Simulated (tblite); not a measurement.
Species: C₆H₈FP.
Geometry (GFN2-xTB, Å), atoms numbered from 1 in this order:
```
atom  x, y, z in Å
C1     2.6776    0.1613    0.1267
C2     1.6377   -0.3268   -0.5408
C3     0.2529   -0.1693   -0.1528
C4    -0.7778   -0.7251   -0.7977
F5    -0.6379   -1.5051   -1.8889
C6    -2.1629   -0.5260   -0.2807
P7    -2.0078    0.8992    0.9160
C8    -0.1653    0.6152    1.0615
H9     2.5655    0.7252    1.0370
H10    3.6853    0.0065   -0.2168
H11    1.7922   -0.8956   -1.4485
H12   -2.5164   -1.4233    0.2406
H13   -2.8777   -0.3067   -1.0769
H14   -1.8728    1.8571   -0.1029
H15    0.3490    1.5746    1.1396
H16    0.0509    0.0478    1.9731
```

Calculated harmonic vibrations of the isolated species, GFN2-xTB (tblite), most abundant isotopes, no scaling. Errors from tens to a few hundred cm⁻¹ against measured bands are possible. Modes of hydrogen on phosphorus can be 10 to 20 % off. One conformer, not necessarily the lowest.

Harmonic wavenumbers (cm⁻¹): 104.2, 121.4, 162.5, 180.8, 301.5, 311.3, 407.8, 455.0, 485.1, 538.4, 661.0, 702.3, 725.7, 748.1, 766.4, 775.0, 882.9, 929.9, 939.1, 1007.2, 1011.4, 1023.7, 1067.3, 1091.0, 1152.9, 1185.9, 1229.2, 1291.6, 1300.0, 1410.5, 1426.8, 1438.8, 1665.8, 1685.1, 2232.5, 2914.3, 2925.1, 2968.7, 2974.2, 3064.2, 3113.1, 3139.2.

A = 2413, B = 1433, C = 923.9 MHz; mass 130.035 u (most abundant isotopes); point group C1, symmetry number 1.

Question: Zero-point energy?

Answer: ½Σν̃ = 26258 cm⁻¹ = 75.08 kcal/mol.

Question: Entropy at 500 K, 1 bar (ideal gas, RRHO, classical rotation)?

Answer: Translation 43.10, rotation 30.54, vibration 36.96: S = 110.6 cal/(mol K).

Question: And Cp and H(500 K) − H(0)?

Answer: Cp = 49.70 cal/(mol K), of which vibrations give 41.75 (their classical limit is 42 R = 83.5); H(500 K) − H(0) = 14.28 kcal/mol without the zero-point energy, 10.31 from vibrations.

Question: How do the functions run with temperature in this model?

Answer: 
```
T (K)  S (cal/(mol K))  Cp (cal/(mol K))  H − H(0) (kcal/mol)  G − H(0) (kcal/mol)  ln q(vib)
  100             64.9              15.1                 1.07                -5.42       0.65
  200             78.0              23.8                 3.01               -12.59       2.29
  300             89.5              33.4                 5.87               -20.97       4.16
  800            137.5              64.5                31.63               -78.37      14.36
 1000            152.6              70.6                45.17              -107.41      18.23
```

q(vib) and H(0) count from the zero-point level.

Question: What must be added to the electronic energy to get the Gibbs energy at 500 K and 1 bar?

Answer: ZPE + [H(500 K) − H(0)] − T·S = 75.08 + 14.28 − 55.30 = 34.06 kcal/mol.

Question: Blend soft modes into free rotors: weight 1/[1 + (100 cm⁻¹/ν̃)⁴] for the oscillator and the rest for a rotor with moment μB/(μ + B), μ = h/(8π²ν), B = 10⁻⁴⁴ kg m². What vibrational entropy results?

Answer: 36.07 cal/(mol K) in place of 36.96, which changes −T·S at 500 K by +0.45 kcal/mol.

Question: Which modes carry the vibrational entropy at 500 K?

Answer: 104.2 cm⁻¹: 4.39; 121.4 cm⁻¹: 4.09; 162.5 cm⁻¹: 3.52; 180.8 cm⁻¹: 3.31; 301.5 cm⁻¹: 2.33; 311.3 cm⁻¹: 2.27 cal/(mol K); the other 36 give 17.06 together.

Hindered rotation and anharmonicity are outside this model. Other conformers, if any are populated, would add a mixing term that is left out. The structure is chiral; the term R ln 2 for an equal mix with its mirror image is left out.

Cost: the GFN2-xTB harmonic vibrations run behind this (16 atoms in its input) took 0.52 s on one thread of Arm Neoverse V1. The host was shared with other jobs, which can slow a run.
